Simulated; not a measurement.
Isolated molecules relaxed with PBE0-D4/def2-TZVP; ΔE leaves out vibrations. CCSD(T)/CBS is the MP2 limit (def2-TZVPP, def2-QZVPP) plus CCSD(T) − MP2 in def2-TZVPP, frozen cores. This one scheme is used for every species. For Ge outer-core shells are correlated without core-valence functions, which leaves a few kJ/mol of doubt a bond. Scalar relativity is left out up to krypton. One conformer a species, not always the lowest.

`[SH][GeH2][CH](Cl)Cl` + CH₃OH → `C[O][GeH2][SH]` + `ClCCl`  (ligand exchange at a Ge–C bond)

```json
{"level": "HF/CBS(def2)", "ΔE (kJ/mol)": "-77.4"}
{"level": "MP2/CBS(def2)", "ΔE (kJ/mol)": "-46.4"}
```

(1) What does CCSD(T)/CBS give? (Best estimate.)

Largest T1 diagnostic among the species: 0.012.

Results:

(1) The program gave: -49.6 kJ/mol. The listed levels differ from it by -27.8, 3.2 kJ/mol.

The D4 term adds +8.2 kJ/mol with B3LYP and +4.5 kJ/mol with PBE0; it sums over pairs of atoms, weighted by their polarisabilities, and B3LYP, whose exchange is more repulsive, gets the larger term. In def2-TZVPP, CCSD(T) changes the Hartree–Fock value by +21.7 kJ/mol (the triples alone add +2.4 kJ/mol) and MP2 changes it by +24.9 kJ/mol.

B3LYP here is the variant with VWN-RPA as its local correlation; programs differ in this.

CCSD(T)/CBS has its own doubt, a few kJ/mol and more with outer-core shells, so smaller differences from it don't rank the levels.

Wall-clock times of runs on species here (5 to 10 atoms): PBE0-D4/def2-TZVPP single point (4 runs), 1.2 to 6 s each; CCSD(T)/def2-QZVPP single point (2 runs), 24 to 87 s each. They ran on 2 to 4 threads of various AMD EPYC and Arm Neoverse processors (where recorded). Some hosts were shared, and the program was a development build.
